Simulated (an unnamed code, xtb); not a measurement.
One start relaxed at several levels (xtb for GFN2-xTB, else the unnamed code in def2-TZVP; correlated levels with the program's default frozen cores; the unnamed code runs restricted): [BHCl]+, start shape: bent 90.

```xyz
3

B     -0.2237    -0.3351    -0.5906
H     -0.0193     0.7742    -0.5794
Cl     0.2430    -0.4391     1.1700
```
Charge +1, spin multiplicity 1.

Bonds are judged by distance (1.2 times the sum of covalent radii, 1.32 for bridging hydrogen, 1.5 where pieces are held stiffly; atoms across a flat four-ring of two O, N, S or halogen bridges, and doubly bridged s-block atoms, are not joined).

```
level     first stationary point  lowering from it (kcal/mol)     final structure  point group  B–Cl bonds (Å)  B–H bonds (Å)  lowest mode (cm⁻¹)  rough cost (core-s, shared machine)
--------  ----------------------  ---------------------------  ------------------  -----------  --------------  -------------  ------------------  -----------------------------------
GFN2-xTB                 minimum                          0.0  same bonds, linear          C∞v           1.513          1.161                 648                                    -
HF                       minimum                          0.0  same bonds, linear          C∞v           1.591          1.165                 770                                   20
r2SCAN                   minimum                          0.0  same bonds, linear          C∞v           1.592          1.174                 710                                   30
MP2                      minimum                          0.0  same bonds, linear          C∞v           1.592          1.172                 722                                   30
CCSD(T)                  minimum                          0.0  same bonds, linear          C∞v             [?]            [?]                 [?]                                  200
```

Problem. Estimate the withheld CCSD(T) entries.

Solution. 
- CCSD(T), B–Cl bonds (Å): 1.596
- CCSD(T), B–H bonds (Å): 1.175
- CCSD(T), lowest mode (cm⁻¹): 711
